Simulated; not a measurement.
Computed with an electronic-structure code on PBE0-D4/def2-TZVP structures; ΔE is electronic, products minus reactants. CCSD(T)/CBS adds triple-zeta CCSD(T) − MP2 to the extrapolated MP2 energy (def2 sets, frozen cores). This one scheme is used for every species. Functionals use def2-TZVPP. B3LYP here is the variant with VWN-RPA as its local correlation; programs differ in this. Elements past krypton have def2 core potentials. For In outer-core shells are correlated without core-valence functions, which leaves a few kJ/mol of doubt a bond. One conformer a species, not always the lowest.

Consider the redistribution: `C[CH2][In]([OH])[SH]` + `[SiH3]OB(Cl)Cl` → `[OH][In]([SH])[O][SiH3]` + `CCB(Cl)Cl`.

```
         level  ΔE (eV)
       ωB97M-V     0.64
         B3LYP     0.68
MP2/def2-QZVPP     0.62
  HF/CBS(def2)     0.60
```

Task: What does CCSD(T)/CBS give? (Estimate.)

Result: Computed: +0.59 eV. The listed levels differ from it by 0.05, 0.09, 0.03, 0.01 eV.

Largest T1 diagnostic among the species: 0.016.

CCSD(T)/CBS has its own doubt, a few kJ/mol and more with outer-core shells, so smaller differences from it don't rank the levels.

Wall-clock times of runs on species here: PBE0-D4/def2-TZVP vibrational analysis (3 runs), 1.7 to 2.4 min each. They ran on 4 threads of various Arm Neoverse and Intel Xeon processors. Shared hosts; development build.
